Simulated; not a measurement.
Start from `CN=C=S` and change one atom or group to get `S=C=[N][GeH3]`.

PBE0-D4/def2-TZVP geometries, multiplicity 1.

Scalar relativity is left out up to krypton.

| property | `CN=C=S` |
| --- | --- |
| LUMO energy (B3LYP/def2-TZVPP) / eV | -0.47 |
| LUMO energy (PBE/def2-TZVPP) / eV | -1.15 |
| HOMO–LUMO gap (B3LYP/def2-TZVPP) / eV | 6.30 |
| HOMO–LUMO gap (ωB97M-V/def2-TZVPP) / eV | 10.81 |
| HOMO–LUMO gap (PBE/def2-TZVPP) / eV | 4.73 |
| HOMO energy (B3LYP/def2-TZVPP) / eV | -6.77 |

Task: What does the change do to each property? (An estimate is asked.)

Result: the program gave:
```tsv
property	`S=C=[N][GeH3]`	shift
LUMO energy (B3LYP/def2-TZVPP) / eV	-0.67	-0.20
LUMO energy (PBE/def2-TZVPP) / eV	-1.35	-0.20
HOMO–LUMO gap (B3LYP/def2-TZVPP) / eV	6.31	0.01
HOMO–LUMO gap (ωB97M-V/def2-TZVPP) / eV	10.82	0.01
HOMO–LUMO gap (PBE/def2-TZVPP) / eV	4.75	0.02
HOMO energy (B3LYP/def2-TZVPP) / eV	-6.98	-0.21
```

B3LYP here is the variant with VWN-RPA as its local correlation; programs differ in this.

Positive LUMOs are unbound, so they and the gaps depend on the basis.

Wall-clock times of runs on species here (7 atoms): PBE0-D4/def2-TZVPP single point (2 runs), 2.7 to 3.6 s each; PBE0-D4/def2-TZVP vibrational analysis (2 runs), 75 s to 2.2 min each. They ran on 2 threads of AMD EPYC 7R13. The hosts were shared, and the program was a development build.
